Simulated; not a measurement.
Isolated molecules relaxed with PBE0-D4/def2-TZVP; ΔE leaves out vibrations. CCSD(T)/CBS is the MP2 limit (def2-TZVPP, def2-QZVPP) plus CCSD(T) − MP2 in def2-TZVPP, frozen cores. This one scheme is used for every species. DFT in def2-TZVPP. B3LYP here is the variant with VWN-RPA as its local correlation; programs differ in this. For Ge outer-core shells are correlated without core-valence functions, which leaves a few kJ/mol of doubt a bond. Scalar relativity is left out up to krypton. One conformer a species, not always the lowest.

Consider the ligand exchange at the Al–C bond: `[AlH2][CH2][AlH][GeH3]` + CH₃SH → `C[S][AlH][GeH3]` + `[CH3][AlH2]`.

(1) Is it downhill or uphill in electronic energy at CCSD(T)/CBS, and by how much? (An estimate is asked.)

(2) What do these levels give: PBE-D4, r2SCAN-D4, B3LYP-D4, ωB97M-V, B2PLYP, PBE0, HF/def2-TZVPP, MP2/def2-TZVPP, SCS-MP2/def2-TZVPP, CCSD/def2-TZVPP, CCSD(T)/def2-TZVPP, SCS-MP2/def2-QZVPP? (An estimate is asked.)

Largest T1 diagnostic among the species: 0.012.

Answers

(1) Computed: Downhill: ΔE = -21.3 kcal/mol.

(2) Computed: PBE-D4 -21.8, r2SCAN-D4 -21.9, B3LYP-D4 -22.0, ωB97M-V -21.2, B2PLYP -21.6, PBE0 -21.4, HF/def2-TZVPP -21.8, MP2/def2-TZVPP -21.5, SCS-MP2/def2-TZVPP -21.1, CCSD/def2-TZVPP -20.7, CCSD(T)/def2-TZVPP -20.9, SCS-MP2/def2-QZVPP -21.4 kcal/mol.

Wall times of runs on species here (6 to 12 atoms): PBE-D4/def2-TZVPP single point (4 runs), 0.4 to 3.8 s each; CCSD(T)/def2-QZVPP single point (2 runs), 14 s to 6.2 min each. They ran on 2 to 4 threads of various Arm Neoverse and Intel Xeon processors (where recorded). Some hosts were shared, so the times are rough. The program was a development build.
